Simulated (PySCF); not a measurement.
B(Cl)(OH)2(NH3) (BClH5NO2), SMILES N.OB(O)Cl (of its parts, which are bonded in the computed structure), neutral, multiplicity 1. Atoms are numbered in the order given.

```xyz
10

B     -0.1389    -0.3972     0.0393
Cl    -0.0587     1.5030     0.2416
O      0.1117    -1.0432     1.2650
H      0.3079    -0.3985     1.9492
O     -1.2117    -0.8757    -0.7276
H     -1.9704    -1.0311    -0.1588
N      1.1376    -0.6611    -0.9741
H      1.3008    -1.6669    -1.0475
H      1.9786    -0.1990    -0.6294
H      0.9128    -0.2912    -1.8985
```

Coordinates come from a PBE0-D3(BJ)/def2-SVP optimisation. One conformer was computed; it need not be the lowest.

The numbers are results of PySCF with B3LYP/def2-TZVP, not measurements.

Gas-phase values at a fixed geometry.

The total energy is -693.56123 hartree, the highest occupied level comes out as -7.46 eV and the lowest empty level comes out as -0.28 eV. The orbital gap is 7.18 eV. The dipole moment is 4.18 D and the quadrupole, principal values (traceless, Buckingham form, about the centre of nuclear charge) comes out as -11.36, -2.79, 14.14 D·Å. The mean static polarisability is 45.5 bohr³ (6.74 Å³) and the polarisability, principal values comes out as 41.9, 44.0, 50.6 bohr³.
